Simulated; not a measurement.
C$_{3}$H$_{2}$F$_{4}$ (`F/C=C\C(F)(F)F`) at its PBE0-D4/def2-TZVP geometry, where that method's forces vanish. The species carries charge 0 and has multiplicity 1.

```xyz
9

F     0.2863    1.5582   -1.4044
C     0.4452    1.3381   -0.1105
C     0.1603    0.2019    0.5003
C    -0.3835   -1.0434   -0.1084
F     0.4742   -2.0634    0.0575
F    -1.5265   -1.4015    0.4987
F    -0.6362   -0.9406   -1.4104
H     0.8419    2.2024    0.4109
H     0.3383    0.1484    1.5663
```

Q: What forces (eV/Å) does ωB97M-V/def2-TZVPP give on these atoms? (Estimate.)

A: Computed: 
```
F1  -0.050  0.023 -0.313
C2   0.059 -0.039  0.396
C3   0.082  0.170  0.116
C4   0.055  0.113  0.067
F5   0.139 -0.163  0.023
F6  -0.187 -0.055  0.094
F7  -0.044  0.032 -0.250
H8  -0.037 -0.081 -0.049
H9  -0.016  0.001 -0.083
```

Wall times of runs on this molecule (9 atoms): PBE0-D4/def2-TZVPP single point, 1.4 s; wB97M-V/def2-TZVPP single point, 4.7 s; PBE0-D4/def2-TZVP relaxation, 12 s. They ran on 4 threads of Intel Xeon Platinum 8581C. The hosts were shared, and the program was a development build.
